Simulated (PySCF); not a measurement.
Isomers of C5H10Se. Theory: TDDFT wB97X-D/def2-SVPD, vertical, gas phase, core orbitals frozen in the response (PySCF). Geometries: PBE0-D3(BJ)/def2-SVP; one conformer of each isolated species. Triplets are in the Tamm–Dancoff approximation. Relativistic effects are left out although some hold elements past zinc.

**Question.** Rank by computed lowest triplet energy, highest first.
A. `C=CC[C@@H](C)[SeH]`
B. `C(C)(C)CC=[Se]`
C. `CCCC(C)=[Se]`
D. `C=CC[Se]CC`

**Answer.** A (4.45 eV), D (4.07 eV), C (1.82 eV), B (1.64 eV).

```csv
SMILES,T1 (eV),LUMO (eV),HOMO (eV),S1 (eV),f (S1),S1 mainly
C=CC[C@@H](C)[SeH],4.45,1.61,-8.33,4.87,0.001,H→L (85%)
C=CC[Se]CC,4.07,1.31,-7.89,4.56,0.005,H→L (84%)
CCCC(C)=[Se],1.82,-0.44,-7.83,2.20,0.000,H→L (99%)
CC(C)CC=[Se],1.64,-0.67,-7.99,2.07,0.000,H→L (99%)
```

H and L stand for HOMO and LUMO.

Timing: 4 timed runs behind this (TDDFT wB97X-D/def2-SVPD; inputs of 16 atoms) took 92 s to 2.4 min of wall time each, on one thread (processor not recorded).
